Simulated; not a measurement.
A set of 12 reactions (ligand exchange), with CCSD(T)/CBS values in kJ/mol:

| reaction | ΔE |
| --- | --- |
| `FB(F)C[SiH3]` + `O[SiH2]F` → `F[SiH2]O[SiH3]` + `CB(F)F` | -98.8 |
| `NB(N)F` + H₂Se → `NB(F)[SeH]` + NH₃ | 35.2 |
| `BN(C)[SiH2]F` + `O[SiH2][SiH3]` → `F[SiH2]O[SiH2][SiH3]` + `BNC` | -77.0 |
| `[CH3][Ga]([CH3])[C]#N` + NH₃ → `[CH3][Ga]([CH3])[NH2]` + `C#N` | 10.3 |
| `[AlH2][CH2][GaH2]` + `C[SiH2]N` → `C[SiH2][NH][AlH2]` + `[CH3][GaH2]` | -86.6 |
| `[CH3][GaH][GeH2][C]#N` + `C=N` → `C=[N][GaH][CH3]` + `N#[C][GeH3]` | 17.1 |
| `[OH][GeH2][O][SiH](O)O` + `O[SiH3]` → `[OH][GeH2][O][SiH3]` + `O[SiH](O)O` | 6.8 |
| `C[Si](N)(O)F` + HCl → `N[Si](O)(F)Cl` + CH₄ | -102.1 |
| `[F][GeH3]` + `N=C=S` → `S=C=[N][GeH3]` + H–F | -2.9 |
| `F[C@@H]1[O][Ge@H]1[SiH3]` + `BNCC` → `BN([SiH3])CC` + `F[CH]1[O][GeH2]1` | -6.4 |
| `C=C=C([SiH3])Cl` + `C[SiH2]BO` → `C[SiH2]BO[SiH3]` + `C=C=CCl` | -65.6 |
| `[SiH3][SiH2]CS` + `BN` → `BN[SiH2][SiH3]` + CH₃SH | -38.4 |

Gas-phase electronic energies from the program, PBE0-D4/def2-TZVP geometries. CCSD(T)/CBS adds triple-zeta CCSD(T) − MP2 to the extrapolated MP2 energy (def2 sets, frozen cores). This one scheme is used for every species. Functionals use def2-TZVPP. For Ga, Ge, Se outer-core shells are correlated without core-valence functions, which leaves a few kJ/mol of doubt a bond. Scalar relativity is left out up to krypton. Each species was taken in one conformer, which may not be the lowest.

Problem. Give the mean, mean absolute and largest difference (level minus CCSD(T)/CBS, kJ/mol) for: PBE-D4, ωB97X-V, B2PLYP, PBE, PBE0, HF/def2-TZVPP, MP2/def2-TZVPP, SCS-MP2/def2-TZVPP, HF/def2-QZVPP, MP2/def2-QZVPP, SCS-MP2/def2-QZVPP, HF/CBS(def2), MP2/CBS(def2), CCSD/CBS(def2). (Best estimate.)

Solution. The program gave:
```
             level  mean  mean absolute  largest
            PBE-D4   7.2            7.8     18.6
           ωB97X-V   1.6            2.4     12.7
            B2PLYP  -0.4            4.3     11.7
               PBE   7.4            8.0     23.4
              PBE0   5.3            5.6     16.3
     HF/def2-TZVPP  -6.1           12.6    -23.4
    MP2/def2-TZVPP  -1.5            2.7     -6.6
SCS-MP2/def2-TZVPP  -2.6            3.5     -7.8
     HF/def2-QZVPP  -6.9           13.6    -25.6
    MP2/def2-QZVPP  -1.9            2.6     -6.3
SCS-MP2/def2-QZVPP  -3.1            3.6     -7.8
      HF/CBS(def2)  -7.0           13.8    -26.0
     MP2/CBS(def2)  -1.8            2.6     -6.1
    CCSD/CBS(def2)  -0.9            1.7     -4.0
```

The largest T1 diagnostic in the set is 0.019, for `N=C=S` (customary mark 0.02).

CCSD(T)/CBS is a level of theory with its own doubt, and the functionals carry their triple-zeta basis error, so these figures describe this set and don't rank the functionals.

Wall-clock times of runs on species here (2 to 15 atoms): PBE-D4/def2-TZVPP single point (47 runs), 0.2 to 6 s each on 2 to 4 threads, plus one NVIDIA H100 GPU for 2 of the runs; wB97X-V/def2-TZVPP single point (47 runs), 0.4 to 18 s each on 2 to 4 threads, plus one NVIDIA H100 GPU for 2 of the runs; PBE0-D4/def2-TZVP relaxation (47 runs), 0.65 to 71 s each on 2 to 4 threads, plus one NVIDIA H100 GPU for 3 of the runs; PBE0-D4/def2-TZVP vibrational analysis (35 runs), 1.2 s to 7.2 min each on 2 to 4 threads, plus one NVIDIA H100 GPU for one of the runs. They ran on various AMD EPYC, Arm Neoverse and Intel Xeon processors (where recorded). Some hosts and some GPUs were shared with other jobs. The program was a development build.
